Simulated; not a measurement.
Reactions of `[CH3][Zr]([NH2])([OH])[F]`.

Calculated with an electronic-structure code (gas phase, PBE0-D4/def2-TZVP geometries, no zero-point term in ΔE). CBS: MP2 limit from def2 TZ/QZ plus the TZ coupled-cluster correction, frozen cores. This one scheme is used for every species. Functionals use def2-TZVPP. Elements past krypton have def2 core potentials. For Br, Zr outer-core shells are correlated without core-valence functions, which leaves a few kJ/mol of doubt a bond. Scalar relativity is left out up to krypton. Each species was taken in one conformer, which may not be the lowest.

```csv
reaction,PBE-D4 (kJ/mol),MP2/CBS(def2) (kJ/mol),B2PLYP (kJ/mol)
`[CH3][Zr]([NH2])([OH])[F]` + H–F → `[NH2][Zr]([OH])([F])[F]` + CH₄,-228,-221,-237
`[CH3][Zr]([NH2])([OH])[F]` + H–F → `[CH3][Zr]([NH2])([F])[F]` + H₂O,-54,-43,-51
`[CH3][Zr]([NH2])([OH])[F]` + `CO[Si]Br` → `C[O][Zr]([CH3])([NH2])[OH]` + `F[Si]Br`,31,24,25
`[CH3][Zr]([NH2])([OH])[F]` + `FC1CCC1` → `[CH3][Zr]([OH])([F])[F]` + `NC1CCC1`,-118,-124,-118
`[CH3][Zr]([NH2])([OH])[F]` + CH₃OH → `C[O][Zr]([NH2])([OH])[F]` + CH₄,-182,-190,-193
`[CH3][Zr]([NH2])([OH])[F]` + CH₃OH → `C[O][Zr]([CH3])([NH2])[OH]` + H–F,46,32,44
`[CH3][Zr]([NH2])([OH])[F]` + H₂O → `[CH3][Zr]([NH2])([OH])[OH]` + H–F,57,45,54
`[CH3][Zr]([NH2])([OH])[F]` + H–F → `[CH3][Zr]([OH])([F])[F]` + NH₃,-121,-112,-124
```

Q: Give the CCSD(T)/CBS values in the same order. (An estimate is asked.)

A: Computed: -221, -46, 23, -119, -185, 37, 49, -115 kJ/mol.

Largest T1 diagnostic: 0.017, for `[NH2][Zr]([OH])([F])[F]`.

Wall-clock times of runs on species here (2 to 15 atoms): PBE0-D4/def2-TZVPP single point (16 runs), 0.15 to 5.5 s each on 2 to 4 threads, plus one NVIDIA H100 GPU for 4 of the runs; PBE0-D4/def2-TZVP vibrational analysis (14 runs), 0.8 s to 4.1 min each on 2 to 4 threads, plus one NVIDIA H100 GPU for 3 of the runs. They ran on various AMD EPYC and Arm Neoverse processors (where recorded). Some hosts and some GPUs were shared with other jobs. The program was a development build.
